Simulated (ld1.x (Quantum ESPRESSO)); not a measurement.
## Building the PAW potential for Yb (Z = 70) (PBE, scalar-relativistic).

* Element: Yb (Z = 70)
* Generator: ld1.x (Quantum ESPRESSO) 7.5
* Type: PAW
* Functional: PBE
* Relativity: scalar-relativistic
* Frozen core: [Kr] 4d10 4f13
* Valence charge: 11
* Reference configuration: 5s2 5p6 5d1 6s2 6p0
* Partial waves: 5s (bound): rcut 1.55, rcutus 1.75 bohr; 6s (bound): rcut 1.55, rcutus 1.75 bohr; 5p (bound): rcut 2.05, rcutus 2.75 bohr; 6p (bound, empty): rcut 2.05, rcutus 2.75 bohr; 5d (bound): rcut 1.95, rcutus 2.30 bohr; 5d channel at 0.25 Ry: rcut 1.95, rcutus 2.30 bohr
* Local potential: all-electron potential smoothed inside 1.65 bohr (lloc = -1)
* Core correction: Bessel-smoothed model core, default radius (core density twice the valence density)
* Augmentation charge: PSQ, radius 1.15 bohr

Calculated quality:

```
Configuration tests                       : test run stopped at test 1 of 7 (negative rho)
Lowest eigenvalue of the overlap operator : -0.58 (p channel); it is negative, so in a basis up to 400 Ry S is not positive definite and the file is unfit for use
Density cutoff estimated by the generator : 261 Ry
```

The ghost test of this file was not conclusive. Its overlap operator is not positive definite in a basis up to 400 Ry (lowest eigenvalue p -0.58), so the file is unfit for use: the generalised eigenproblem breaks down once the basis is large enough, and its test numbers describe a broken file.

Generation and tests took about 2.5 s on one core of a shared server CPU.
